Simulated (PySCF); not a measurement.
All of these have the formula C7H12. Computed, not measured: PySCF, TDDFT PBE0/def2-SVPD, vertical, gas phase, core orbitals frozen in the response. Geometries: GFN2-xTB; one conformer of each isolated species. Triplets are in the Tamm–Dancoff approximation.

A. `C=CCCCC=C`
B. `C(CC)C#CCC`
C. `C/C=C(\C)C1CC1`
D. `C1CCC(C)=CC1`

Lowest singlet levels (six at most, fewer where fewer were computed) with oscillator strengths:

1. 6.96 eV (f 0.403); 7.15 eV (f 0.000); 7.16 eV (f 0.032); 7.32 eV (f 0.023); 7.57 eV (f 0.013); 7.66 eV (f 0.111); T1 4.45 eV
2. 6.50 eV (f 0.000); 6.66 eV (f 0.002); 6.71 eV (f 0.020); 6.80 eV (f 0.036); 6.95 eV (f 0.001); 7.51 eV (f 0.112); T1 5.45 eV
3. 6.23 eV (f 0.017); 6.81 eV (f 0.129); 6.95 eV (f 0.053); 7.18 eV (f 0.069); 7.39 eV (f 0.065); 7.61 eV (f 0.007); T1 4.34 eV
4. 6.04 eV (f 0.002); 6.32 eV (f 0.299); 6.50 eV (f 0.006); 6.55 eV (f 0.020); 6.94 eV (f 0.042); 7.30 eV (f 0.005); T1 3.98 eV

Question: Which spectrum belongs to which structure?

Answer: 1 = A, 2 = B, 3 = D, 4 = C.
- A: S1 at 6.96 eV, HOMO→LUMO (93%); Löwdin shares by element: HOMO carbon 73% or more (atoms not listed hold the other 27%); LUMO carbon 69% or more (atoms not listed hold the other 31%); HOMO -7.30 and LUMO 0.23 eV; point group C2, 1 of its 6 listed states under f = 0.0005.
- B: S1 at 6.50 eV, HOMO→LUMO+1 (62%), HOMO→LUMO+7 (10%); Löwdin shares by element: HOMO carbon 87% or more; LUMO carbon 45% or more (atoms not listed hold the other 55%); HOMO -7.11 and LUMO 0.71 eV.
- C: S1 at 6.04 eV, HOMO→LUMO+1 (95%); Löwdin shares by element: HOMO carbon 72% or more (atoms not listed hold the other 28%); LUMO carbon 69% or more (atoms not listed hold the other 31%); HOMO -6.27 and LUMO 0.61 eV.
- D: S1 at 6.23 eV, HOMO→LUMO (74%), HOMO→LUMO+1 (24%); Löwdin shares by element: HOMO carbon 78% or more (atoms not listed hold the other 22%); LUMO carbon 47% or more (atoms not listed hold the other 53%); HOMO -6.63 and LUMO 0.62 eV.

Timing: 4 timed runs behind this (TDDFT PBE0/def2-SVPD; inputs of 19 atoms) took 38 to 62 s of wall time each, on one thread of various Arm Neoverse and Intel Xeon processors. The hosts were shared with other jobs, which can slow a run.
